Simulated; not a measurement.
Ra49+, 39 electrons, occupied as [Ar] 3d10 4s1.75 4p6 4d3 5d0.25 (fractional occupations, a model configuration). Calculated with a radial shooting solver on a logarithmic mesh with Libxc functionals: scalar-relativistic Kohn-Sham, BLYP, spin-polarised, spherical densities, finite nucleus; open shells are filled with parallel spins first (spin-orbit coupling, left out, can overturn this in heavy ions); Fermi nuclear charge, rms radius 5.7211 fm.

Unscreened Slater integrals over Kohn-Sham orbitals (eV). They are taken over the spin-up orbitals. Empty in this configuration: 5s.

\begin{tabular}{lr}
integral & value \\ \hline
F0(5d,5d) & 42.339 \\
F2(5d,5d) & 21.790 \\
F4(5d,5d) & 15.166 \\
F0(5d,4d) & 51.089 \\
F2(5d,4d) & 18.413 \\
F4(5d,4d) & 10.020 \\
G0(5d,4d) & 4.5888 \\
G2(5d,4d) & 5.7604 \\
G4(5d,4d) & 5.0500 \\
F0(5d,4p) & 50.903 \\
F2(5d,4p) & 18.283 \\
G1(5d,4p) & 4.2250 \\
G3(5d,4p) & 4.5235 \\
F0(5d,4s) & 51.376 \\
G2(5d,4s) & 4.5800 \\
F0(5d,5s) & 43.582 \\
G2(5d,5s) & 21.913 \\
F0(4d,4d) & 74.898 \\
F2(4d,4d) & 38.080 \\
F4(4d,4d) & 25.989 \\
F0(4d,4p) & 74.467 \\
F2(4d,4p) & 38.007 \\
G1(4d,4p) & 47.006 \\
G3(4d,4p) & 30.223 \\
F0(4d,4s) & 75.990 \\
G2(4d,4s) & 37.788 \\
F0(4d,5s) & 53.275 \\
G2(4d,5s) & 6.1293 \\
F0(4p,4p) & 74.280 \\
F2(4p,4p) & 38.552 \\
F0(4p,4s) & 75.739 \\
G1(4p,4s) & 50.835 \\
F0(4p,5s) & 53.179 \\
G1(4p,5s) & 5.5714 \\
F0(4s,4s) & 77.362 \\
F0(4s,5s) & 53.669 \\
G0(4s,5s) & 4.1258 \\
F0(5s,5s) & 45.065 \\
\end{tabular}

Derived for the open shells (J is the average intra-shell exchange parameter used in DFT+U). 4d: Racah B = F2/49 - 5 F4/441 = 0.4825 eV, C = 35 F4/441 = 2.063 eV, C/B = 4.27, F4/F2 = 0.682, J = (F2 + F4)/14 = 4.576 eV. 5d: Racah B = F2/49 - 5 F4/441 = 0.2727 eV, C = 35 F4/441 = 1.204 eV, C/B = 4.41, F4/F2 = 0.696, J = (F2 + F4)/14 = 2.640 eV.

Timing: the run behind this took 0.28 s on one thread (processor not recorded).
